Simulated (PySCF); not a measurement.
## ThF₃: breathing scan

All numbers come from PySCF, UPBE0, basis Th Stuttgart RSC 1997 with ECP60, F def2-SVP (scalar-relativistic core potentials, no spin–orbit coupling, density fitting).

Rigid scan from the doublet minimum (Th–F 2.091 Å (×3); F–Th–F 120.0° (×3)). Coordinate: all bonds to the central atom scaled together. Energies in kJ/mol from the minimum.

```tsv
scale of all bonds to the centre	E (kJ/mol)	⟨S²⟩
0.88	316.1	0.75
0.92	124.4	0.75
0.96	27.6	0.75
1.00	0.0	0.75
1.04	21.7	0.75
1.08	77.5	0.75
1.14	202.1	0.75
1.22	408.9	0.75
1.35	769.8	0.75
```

With open d or f shells other occupations or spin states may lie lower. The pruned grid is coarse for the open f shell: energies are uncertain by about 2 kJ/mol and soft modes are noisy. No spin–orbit coupling is included, which matters more the heavier the element.

Other isomers or separated fragments may lie lower.

The scan took of the order of 2.4 core-minutes on a shared host.
